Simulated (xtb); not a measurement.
Intended: C$_{2}$HO$_{2}$ (SMILES O=[C-]C=O), charge -1, singlet, at a GFN2-xTB geometry, GFN2-xTB run with xtb 6.7.1.

The xtb input:
```
$ xtb mol.xyz --gfn 2 --chrg -1 --uhf 0 --iterations 3 --json

# file mol.xyz
5

C      0.31713830     0.54782505    -0.19540831
C     -0.03599745    -0.70869134     0.06198081
O      0.81236598     1.62949696     0.08359265
O     -1.13968581    -1.34581562     0.02327185
H      0.93171368    -1.30425298    -0.05435090
```

What the program printed (banner, timings and long lists left out):

```
          :  -> wf. convergence          0.1000000E-03 e    :
          :  Broyden damping             0.4000000          :
          :  net charge                         -1          :
          :  unpaired electrons                  0          :
          ...................................................

 iter      E             dE          RMSdq      gap      omega  full diag
   1    -13.0878785 -0.130879E+02  0.777E+00    2.73       0.0  T
   2    -13.1357076 -0.478292E-01  0.443E+00    1.42       1.0  T
   3    -13.1515113 -0.158036E-01  0.292E+00    2.07       1.0  T

   *** convergence criteria cannot be satisfied within 3 iterations ***

         #    Occupation            Energy/Eh            Energy/eV
      -------------------------------------------------------------
         1        2.0000           -0.4940205             -13.4430
       ...           ...                  ...                  ...
         5        2.0000           -0.3222065              -8.7677
         6        2.0000           -0.3080950              -8.3837
         7        2.0000           -0.2945052              -8.0139
         8        2.0000           -0.2706482              -7.3647
         9        2.0000           -0.2450167              -6.6672
        10        2.0000           -0.1576789              -4.2907
ERROR STOP

Error termination. Backtrace:
        11        2.0000           -0.1028818              -2.7996 (HOMO)
        12                         -0.0269840              -0.7343 (LUMO)
        13                          0.0568826               1.5479
        14                          0.3244633               8.8291
        15                          0.4293662              11.6837
        16                          0.7124593              19.3870
        17                          1.0972423              29.8575
      -------------------------------------------------------------
                  HL-Gap            0.0758978 Eh            2.0653 eV
             Fermi-level           -0.0649329 Eh           -1.7669 eV

########################################################################
[ERROR] Program stopped due to fatal error
-3- Single point calculation terminated
-2- xtb_calculator_singlepoint: Electronic structure method terminated
-1- scf: Self consistent charge iterator did not converge
########################################################################

abnormal termination of xtb
```

Task: What went wrong, and how is it mended?

Result: --iterations 3 is too few SCF cycles. The run doesn't converge: `-1- scf: Self consistent charge iterator did not converge`. Mend: leave the default.
```diff
-$ xtb mol.xyz --gfn 2 --chrg -1 --uhf 0 --iterations 3 --json
+$ xtb mol.xyz --gfn 2 --chrg -1 --uhf 0 --json
```
The mended run converges to -13.05166 Eh.
